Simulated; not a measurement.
A set of 12 reactions (hydrogenolysis), with CCSD(T)/CBS values in kJ/mol:

```csv
reaction,ΔE
`[GaH2][B]1B[SiH2]1` + H₂ → `B1B[SiH2]1` + `[GaH3]`,28.3
`CSB[SiH3]` + H₂ → `BSC` + SiH₄,-28.6
`C[N]([GeH3])[SiH](O)F` + H₂ → `C[N]([GeH3])[SiH2]O` + H–F,144.7
`OC1[SiH2]C1(F)F` + H₂ → `FC1(F)C[SiH2]1` + H₂O,-135.3
`[CH3][Al]([OH])[OH]` + H₂ → `[OH][AlH][OH]` + CH₄,-21.3
`N#C[Si](F)(F)Cl` + H₂ → `N#C[SiH](F)Cl` + H–F,123.0
`OB[NH][AlH2]` + H₂ → `BO` + `[NH2][AlH2]`,84.8
`C=[CH][SnH2][F]` + H₂ → `C=[CH][SnH3]` + H–F,42.0
`CB([SiH3])CCl` + H₂ → `CB[SiH3]` + `CCl`,-4.8
`C#C[CH](O)[GeH3]` + H₂ → `C#CCO` + GeH₄,-40.9
`BC(S)/C=[N]\[GaH2]` + H₂ → `BCS` + `C=[N][GaH2]`,26.4
`SC#C[TeH]` + H₂ → `C#C[TeH]` + H₂S,-55.5
```

Isolated molecules relaxed with PBE0-D4/def2-TZVP; ΔE leaves out vibrations. CCSD(T)/CBS adds triple-zeta CCSD(T) − MP2 to the extrapolated MP2 energy (def2 sets, frozen cores). This one scheme is used for every species. Functionals use def2-TZVPP. B3LYP here is the variant with VWN-RPA as its local correlation; programs differ in this. Elements past krypton have def2 core potentials. For Ga, Ge, Sn, Te outer-core shells are correlated without core-valence functions, which leaves a few kJ/mol of doubt a bond. Scalar relativity is left out up to krypton. Each species was taken in one conformer, which may not be the lowest. Close contacts that the SMILES don't draw, and that count in the energies: Cl···B 2.32 Å in `CB([SiH3])CCl`; Ga···S 2.56 Å in `BC(S)/C=[N]\[GaH2]`.

Problem. Give the mean, mean absolute and largest difference (level minus CCSD(T)/CBS, kJ/mol) for: PBE-D4, PBE0-D4, ωB97X-V, PBE, PBE0, B3LYP, HF/def2-TZVPP, MP2/def2-TZVPP, SCS-MP2/def2-TZVPP, CCSD/def2-TZVPP, CCSD(T)/def2-TZVPP, HF/def2-QZVPP, SCS-MP2/def2-QZVPP, CCSD/CBS(def2). (An estimate is asked.)

Solution. The program gave:
```csv
level,mean,mean absolute,largest
PBE-D4,5.5,7.4,22.5
PBE0-D4,0.2,4.7,13.2
ωB97X-V,-2.1,5.4,-11.9
PBE,-0.2,6.7,18.1
PBE0,-4.8,7.1,-12.3
B3LYP,-8.8,11.0,-33.5
HF/def2-TZVPP,-23.3,24.0,-55.2
MP2/def2-TZVPP,3.7,5.1,10.6
SCS-MP2/def2-TZVPP,-1.9,3.1,-8.8
CCSD/def2-TZVPP,-6.9,6.9,-12.5
CCSD(T)/def2-TZVPP,-1.5,2.1,-8.8
HF/def2-QZVPP,-23.3,24.4,-57.1
SCS-MP2/def2-QZVPP,-1.3,3.3,-7.1
CCSD/CBS(def2),-5.4,5.4,-12.5
```

The largest T1 diagnostic in the set is 0.017, for `C=[N][GaH2]` (customary mark 0.02).

CCSD(T)/CBS is a level of theory with its own doubt, and the functionals carry their triple-zeta basis error, so these figures describe this set and don't rank the functionals.

Wall-clock times of runs on species here (2 to 14 atoms): PBE-D4/def2-TZVPP single point (35 runs), 0.1 to 11 s each on 2 to 4 threads, plus one NVIDIA H100 GPU for 3 of the runs; wB97X-V/def2-TZVPP single point (35 runs), 0.15 to 17 s each on 2 to 4 threads, plus one NVIDIA H100 GPU for 3 of the runs; PBE0-D4/def2-TZVP relaxation (35 runs), 0.15 s to 1.9 min each on 2 to 4 threads, plus one NVIDIA H100 GPU for 3 of the runs; PBE0-D4/def2-TZVP vibrational analysis (30 runs), 0.15 s to 3.6 min each on 2 to 4 threads, plus one NVIDIA H100 GPU for one of the runs. They ran on various AMD EPYC, Arm Neoverse and Intel Xeon processors (where recorded). Some hosts and some GPUs were shared with other jobs. The program was a development build.
